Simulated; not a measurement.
Ds, 110 electrons, occupied as [Hg] 5f14 6p5.75 6d9 7s1.25 (fractional occupations, a model configuration). All-electron calculation, Dirac Kohn-Sham, PBE, spin-unpolarised, spherical densities, finite nucleus; open shells fill j = l - 1/2 first; Fermi nuclear charge, rms radius 6.05 fm (estimated from 0.836 A^(1/3) + 0.57 fm). Program: a radial shooting solver on a logarithmic mesh with Libxc functionals.

Radial electron density D(r) = 4 pi r^2 rho(r):

| r (bohr) | D(r) (e/bohr) |
|---|---|
| 0.001965 | 121.5 |
| 0.002728 | 152.8 |
| 0.003787 | 180.1 |
| 0.005215 | 195.1 |
| 0.007239 | 192.6 |
| 0.00997 | 176.2 |
| 0.01384 | 164.6 |
| 0.01906 | 180.3 |
| 0.02646 | 214.2 |
| 0.03644 | 217.2 |
| 0.05058 | 186.8 |
| 0.06965 | 199.5 |
| 0.09669 | 223.5 |
| 0.1332 | 170.2 |
| 0.1848 | 164.2 |
| 0.2566 | 157.8 |
| 0.3534 | 82.43 |
| 0.4906 | 71.06 |
| 0.6756 | 55.40 |
| 0.9378 | 29.29 |
| 1.291 | 15.84 |
| 1.793 | 7.777 |
| 2.469 | 3.304 |
| 3.427 | 0.9706 |
| 4.72 | 0.1727 |
| 6.552 | 0.01408 |
| 9.023 | 0.0004596 |

D(r) has 5 maxima, at r = 0.00588, 0.0318, 0.0914, 0.217, 0.502 bohr, and minima at 0.0138, 0.0557, 0.158, 0.428 bohr, inside which lie 2.23, 10.56, 30.23, 63.50 electrons.

The calculation behind this needed 0.31 s (wall time) on one thread (processor not recorded).
